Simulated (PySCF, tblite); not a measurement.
Isomers of C2H7NOSi, one GFN2-xTB conformer each. Single-point energies are computed at PBE0/pcSseg-1 (PySCF, gas phase, no added dispersion term), electronic only.

Question: Rank them by PBE0/pcSseg-1 energy, lowest first (kcal/mol).
A. `[CH2:1]=[N:2][SiH2:3][O:4][CH3:5]` with C1–N2–Si3–O4 125°, N2–Si3–O4–C5 55°
B. `[CH3:1][O:2]/[CH:3]=[N:4]\[SiH3:5]` with C1–O2–C3–N4 0°
C. `[CH3:1][O:2]/[CH:3]=[N:4]/[SiH3:5]` with C1–O2–C3–N4 0°
D. `[CH3:1]/[CH:2]=[N:3]/[SiH2:4][OH:5]` with C2–N3–Si4–O5 134°, N3–Si4–O5–H 36°

Answer: D (0.0), A (20.2), C (29.1), B (33.9).

As drawn, the lowest has an O–H bond and an Si–O bond, which the highest lacks. CO/C=N/[SiH3] and CO/C=N\[SiH3] are stereoisomers, 4.8 kcal/mol apart in the conformers taken. GFN2-xTB itself gives, in the same order: 0.0, 13.6, 23.5, 24.5. Both levels put the same isomer lowest; measured from each level's own lowest isomer, the values differ by up to 9.4 kcal/mol (CO/C=N\[SiH3]: 24.5 against 33.9).

Which frontier levels, dipoles and rotational constants go with these structures?

```tsv
SMILES	HOMO (eV, PBE0/pcSseg-1)	LUMO (eV)	dipole (D)	A, B, C (MHz)
C/C=N/[SiH2]O	-7.01	-0.55	2.42	13553, 1767, 1643
C=N[SiH2]OC	-7.00	-0.87	1.26	8684, 2362, 2004
CO/C=N/[SiH3]	-7.40	0.24	0.65	14154, 1821, 1662
CO/C=N\[SiH3]	-7.26	0.17	1.93	8075, 2497, 1976
```

What happens when harmonic zero-point energies from GFN2-xTB frequencies are added?

```
       SMILES  ZPE (kcal/mol)  electronic (kcal/mol)  with ZPE (kcal/mol)
C/C=N/[SiH2]O            54.5                    0.0                  0.0
  C=N[SiH2]OC            54.5                   20.2                 20.2
CO/C=N/[SiH3]            53.5                   29.1                 28.1
CO/C=N\[SiH3]            53.7                   33.9                 33.1
```

The zero-point energies span 1.0 kcal/mol. The order is unchanged.

Wall time of the runs with 12 atoms in the input: PBE0/pcSseg-1 NMR shielding in PySCF (4 runs), 19 to 24 s each. They ran on one thread of Arm Neoverse N1. Each time covers all that its run computed. The hosts were shared, so the times are rough.
